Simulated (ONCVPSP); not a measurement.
**Plane-wave convergence, ONCV potential for Cu**

copper (Cu), optimised norm-conserving Vanderbilt (ONCV), made with ONCVPSP 4.0.1 (PBE, scalar-relativistic). Core [Ne], reference 3s2 3p6 3d10 4s1. Waves: 3s+4s: rc 1.15 bohr, ncon 3, nbas 7, qcut 10.1 1/bohr, 2 projectors; 3p: rc 1.20 bohr, ncon 5, nbas 9, qcut 9.9 1/bohr, 2 projectors, debl 3.7 Ha; 3d: rc 1.50 bohr, ncon 3, nbas 7, qcut 12.4 1/bohr, 2 projectors, debl 2.5 Ha. Local part: polynomial inside 0.90 bohr (lpopt 5, dvloc0 4 Ha). Core correction: Teter function, fcfact 3.25, rcfact 1.7.

Task: For each optimised wave give the share of its norm inside rc, the residual kinetic energy above qcut (Ha) and the cutoffs (Ha) for errors of 10, 1, 0.1 and 0.01 mHa per electron.

Result:

```
         wave  norm inside rc  residual KE  10 mHa  1 mHa  0.1 mHa  0.01 mHa
           3s           0.933      4.9e-06    23.2   34.9     42.3      48.5
           4s           0.027      1.9e-06     8.9   27.6     38.4      46.0
           3p           0.915      8.4e-05    33.9   41.6     48.7     136.8
p projector 2           0.034      1.3e-05    24.9   35.1     43.1      50.4
           3d           0.817      6.2e-06    44.5   53.1     60.2      69.2
d projector 2           0.112      9.5e-08    43.3   53.1     61.0      67.1
```

The occupied waves need 53 Ha and 60 Ha for 1 and 0.1 mHa. 1 of 4 tests not solved or not reliable.

The ONCVPSP run behind this took 4.2 s of wall time on one thread (processor not recorded).
